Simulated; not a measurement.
Numerical settings for the rutherfordium ion Rf+, [Rn] 5f14 6d1 7s2. Method: Dirac Kohn-Sham, BLYP, spin-unpolarised, spherical densities, finite nucleus; open shells are shared between the two j in proportion to 2j + 1; Fermi nuclear charge, rms radius 5.95 fm (estimated from 0.836 A^(1/3) + 0.57 fm); computed with a radial shooting solver on a logarithmic mesh with Libxc functionals. The defaults (mesh step 0.008 in ln r, mesh end at 40 bohr or more with all orbitals vanishing there, Anderson mixing 0.5 over 9 steps, residual threshold near 1e-9 with the energy settled to 1e-9 hartree or 1e-11 of itself, here a cap of 51 iterations) give E = -38714.323 hartree and 6d5/2 at -8.888 eV in 15 iterations. Run on one thread of a shared host, so times are rough (Arm Neoverse V1): 0.23 s of CPU time, 0.23 s wall, 15 iterations on 2398 mesh points. Changes against that run (0 stands for a change within the tolerance of the run):

[
 {"setting": "mesh step in ln r 0.005", "iterations": "16", "converged": "yes", "E (mhartree)": "0", "e(6d5/2) (meV)": "0", "CPU (s)": "0.37"},
 {"setting": "mesh step in ln r 0.12", "iterations": "4", "converged": "no", "E (mhartree)": "diverged", "e(6d5/2) (meV)": "-", "CPU (s)": "0.01"},
 {"setting": "mesh step in ln r 0.08", "iterations": "2", "converged": "no", "E (mhartree)": "diverged", "e(6d5/2) (meV)": "-", "CPU (s)": "0.02"},
 {"setting": "mesh end (bohr) 3", "iterations": "15", "converged": "level above zero", "E (mhartree)": "+2.49e+03", "e(6d5/2) (meV)": "+1.91e+04", "CPU (s)": "0.19"},
 {"setting": "mesh end (bohr) 5", "iterations": "14", "converged": "yes", "E (mhartree)": "+121", "e(6d5/2) (meV)": "+2.17e+03", "CPU (s)": "0.2"},
 {"setting": "residual threshold 0.1", "iterations": "9", "converged": "yes", "E (mhartree)": "0", "e(6d5/2) (meV)": "+4.01", "CPU (s)": "0.17"},
 {"setting": "residual threshold 0.001", "iterations": "9", "converged": "yes", "E (mhartree)": "0", "e(6d5/2) (meV)": "+4.01", "CPU (s)": "0.17"},
 {"setting": "mixing 0.01", "iterations": "40", "converged": "yes", "E (mhartree)": "0", "e(6d5/2) (meV)": "0", "CPU (s)": "0.52"},
 {"setting": "linear mixing, mixing 0.8", "iterations": "51", "converged": "no", "E (mhartree)": "+5.24e+04", "e(6d5/2) (meV)": "-2.02e+05", "CPU (s)": "1.6"},
 {"setting": "linear mixing, mixing 0.05", "iterations": "51", "converged": "no", "E (mhartree)": "+11.4", "e(6d5/2) (meV)": "-400", "CPU (s)": "0.69"},
 {"setting": "mixing history 3", "iterations": "18", "converged": "yes", "E (mhartree)": "0", "e(6d5/2) (meV)": "0", "CPU (s)": "0.25"},
 {"setting": "iteration cap 5", "iterations": "5", "converged": "no", "E (mhartree)": "+16.7", "e(6d5/2) (meV)": "+203", "CPU (s)": "0.1"}
]

Settled on a wrong energy, with an occupied level pushed above zero by the early mesh end: mesh end (bohr) 3 (+2.49 hartree). Apart from these: settings that end as converged yet miss the energy by more than 1 mhartree: mesh end (bohr) 5 (+0.121 hartree). A mesh that ends early acts as a hard wall.
